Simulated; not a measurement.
Start from `C[SiH2]B(O)Cl` and change one atom or group to get `OB(Cl)CF`.

PBE0-D4/def2-TZVP geometries, multiplicity 1. Each molecule was computed in one conformer, which needn't be the lowest.

| property | `C[SiH2]B(O)Cl` |
| --- | --- |
| LUMO energy (PBE/def2-TZVPP) / eV | -1.94 |
| HOMO–LUMO gap (B3LYP/def2-TZVPP) / eV | 6.55 |
| HOMO–LUMO gap (PBE0/def2-TZVPP) / eV | 6.93 |
| HOMO energy (PBE/def2-TZVPP) / eV | -6.68 |
| HOMO energy (ωB97M-V/def2-TZVPP) / eV | -10.11 |
| HOMO–LUMO gap (ωB97M-V/def2-TZVPP) / eV | 11.04 |

Question: Give the same properties after the change, and the shifts. (An estimate is asked.)

Answer: Computed: 
```json
{"property": "LUMO energy (PBE/def2-TZVPP) / eV", "`OB(Cl)CF`": "-1.23", "shift": "0.71"}
{"property": "HOMO–LUMO gap (B3LYP/def2-TZVPP) / eV", "`OB(Cl)CF`": "8.16", "shift": "1.61"}
{"property": "HOMO–LUMO gap (PBE0/def2-TZVPP) / eV", "`OB(Cl)CF`": "8.63", "shift": "1.70"}
{"property": "HOMO energy (PBE/def2-TZVPP) / eV", "`OB(Cl)CF`": "-7.33", "shift": "-0.65"}
{"property": "HOMO energy (ωB97M-V/def2-TZVPP) / eV", "`OB(Cl)CF`": "-11.17", "shift": "-1.06"}
{"property": "HOMO–LUMO gap (ωB97M-V/def2-TZVPP) / eV", "`OB(Cl)CF`": "12.73", "shift": "1.69"}
```

With PBE0 the HOMO falls by 0.90 eV and the LUMO rises by 0.81 eV, so the gap widens by about 1.71 eV. PBE moves the HOMO by -0.65 eV and ωB97M-V by -1.06 eV.

B3LYP here is the variant with VWN-RPA as its local correlation; programs differ in this.

Positive LUMOs are unbound, so they and the gaps depend on the basis.

Wall-clock times of runs on species here (8 to 11 atoms): PBE0-D4/def2-TZVPP single point (2 runs), 2.5 to 3 s each on 2 to 4 threads; B97M-V/def2-TZVPP single point, 10 s on 2 threads; wB97M-V/def2-TZVPP single point (2 runs), 9.5 to 12 s each on 2 to 4 threads; PBE0-D4/def2-TZVP relaxation (2 runs), 26 to 34 s each on 2 to 4 threads; PBE0-D4/def2-TZVP vibrational analysis, 2 min on 2 threads. The processor was Arm Neoverse V2. The hosts were shared with other jobs. The program was a development build.
